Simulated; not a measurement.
# Abstraction of H: C2H8O2Si + GeH2I → C2H7O2Si + GeH3I

Species: C2H8O2Si `CO[SiH2]OC`, singlet; GeH2I `[GeH2][I]`, doublet; C2H7O2Si `CO[SiH]OC`, doublet; GeH3I `[GeH3][I]`, singlet. A radical takes H: the energy is the difference in strength between the Si–H bond broken and the Ge–H bond made.

Shapes, held fixed at every level: PBE0-D4/def2-TZVP. Flexible molecules stand in one conformer, not always the lowest. Programs: an electronic-structure code. Electronic energies: no zero-point or thermal term.

(1) Estimate ΔE of this reaction.

## Answers

(1) The highest level, CCSD(T)/def2-TZVPP, gives ΔE = +59.8 kJ/mol; the levels span +54.0 to +62.1. The column of differences is taken from that level and isn't an error. No measured value is set beside it here. Open shells run unrestricted. For atoms past krypton def2 sets carry core potentials with scalar relativity. Relativity is left out for Ge. Outer-core shells of Ge, I are correlated, in sets that cover them unevenly. Core time is wall time times threads, on shared x86 and Arm servers, and rough.

```
               level                    kind  ΔE (kJ/mol)  less CCSD(T)/def2-TZVPP core time (sum over the molecules)
       HF/def2-TZVPP            Hartree–Fock        +60.8                     +1.0                                  –
   PBE-D4/def2-TZVPP                     GGA        +54.0                     -5.8                               30 s
r2SCAN-D4/def2-TZVPP                meta-GGA        +54.6                     -5.2                               56 s
 B3LYP-D4/def2-TZVPP           global hybrid        +62.1                     +2.3                               53 s
  PBE0-D4/def2-TZVPP           global hybrid        +55.6                     -4.2                               40 s
  wB97X-V/def2-TZVPP  range-separated hybrid        +58.7                     -1.1                               93 s
  CCSD(T)/def2-TZVPP   coupled cluster or CI        +59.8                      0.0                             12 min
```

Timing: 27 timed runs behind this (inputs of 4 to 13 atoms) took 0.7 s to 3.4 min of wall time each (median 6 s), on 2 to 4 threads of various AMD EPYC and Intel Xeon processors (where recorded), plus one NVIDIA H100 GPU for one of the runs. Of these: PBE-D4/def2-TZVPP single point (4 runs), 0.7 to 5.5 s each on 2 to 4 threads; PBE0-D4/def2-TZVP vibrational analysis (3 runs), 13 s to 3.4 min each on 2 to 4 threads. The times give a sense of scale, and aren't a controlled comparison. Some hosts and some GPUs were shared with other jobs. The program was a development build.
